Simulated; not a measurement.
Gas-phase electronic energies from the program, PBE0-D4/def2-TZVP geometries. CCSD(T)/CBS adds triple-zeta CCSD(T) − MP2 to the extrapolated MP2 energy (def2 sets, frozen cores). This one scheme is used for every species. Functionals use def2-TZVPP. B3LYP here is the variant with VWN-RPA as its local correlation; programs differ in this. One conformer a species, not always the lowest.

Consider the cleavage of the Si–B bond: `B[SiH](C)C` + `S[SiH2]Cl` → `C[SiH](C)S[SiH2]Cl` + BH₃.

| level | ΔE (kJ/mol) | difference from CCSD(T)/CBS |
| --- | --- | --- |
| PBE-D4 | -90.9 | 10.8 |
| r2SCAN-D4 | -97.3 | 4.4 |
| PBE0-D4 | -96.5 | 5.2 |
| B3LYP-D4 | -101.3 | 0.4 |
| ωB97X-V | -97.8 | 3.9 |
| ωB97M-V | -102.6 | -0.9 |
| B2PLYP | -94.2 | 7.5 |
| PBE | -78.9 | 22.8 |
| r2SCAN | -93.7 | 8.0 |
| PBE0 | -85.4 | 16.3 |
| B3LYP | -82.2 | 19.5 |
| HF/def2-TZVPP | -92.7 | 9.0 |
| MP2/def2-TZVPP | -112.6 | -10.9 |
| SCS-MP2/def2-TZVPP | -105.8 | -4.1 |
| CCSD/def2-TZVPP | -94.4 | 7.3 |
| CCSD(T)/def2-TZVPP | -97.6 | 4.1 |
| HF/def2-QZVPP | -92.4 | 9.3 |
| MP2/def2-QZVPP | -114.9 | -13.2 |
| SCS-MP2/def2-QZVPP | -107.8 | -6.1 |
| HF/CBS(def2) | -92.4 | 9.3 |
| MP2/CBS(def2) | -116.7 | -15.0 |
| CCSD/CBS(def2) | -98.5 | 3.2 |
| CCSD(T)/CBS | -101.7 | 0 |

Largest T1 diagnostic among the species: 0.010.

In def2-TZVPP, CCSD(T) changes the Hartree–Fock value by −4.9 kJ/mol (the triples alone add −3.2 kJ/mol) and MP2 changes it by −20.0 kJ/mol. The D4 term adds −19.2 kJ/mol with B3LYP and −11.1 kJ/mol with PBE0; it sums over pairs of atoms, weighted by their polarisabilities, and B3LYP, whose exchange is more repulsive, gets the larger term. From PBE to PBE0 (25 % exact exchange), in def2-TZVPP and without D4, ΔE moves by −6.5 kJ/mol.

CCSD(T)/CBS has its own doubt, a few kJ/mol and more with outer-core shells, so smaller differences from it don't rank the levels.

Wall times of runs on species here (4 to 15 atoms): PBE-D4/def2-TZVPP single point (4 runs), 0.65 to 11 s each on 2 to 4 threads, plus one NVIDIA H100 GPU for one of the runs; PBE0-D4/def2-TZVP vibrational analysis (2 runs), 3.5 to 44 s each on 2 threads. They ran on AMD EPYC 7R13 or Intel Xeon Platinum 8375C (where recorded). Some hosts and some GPUs were shared, and the program was a development build.
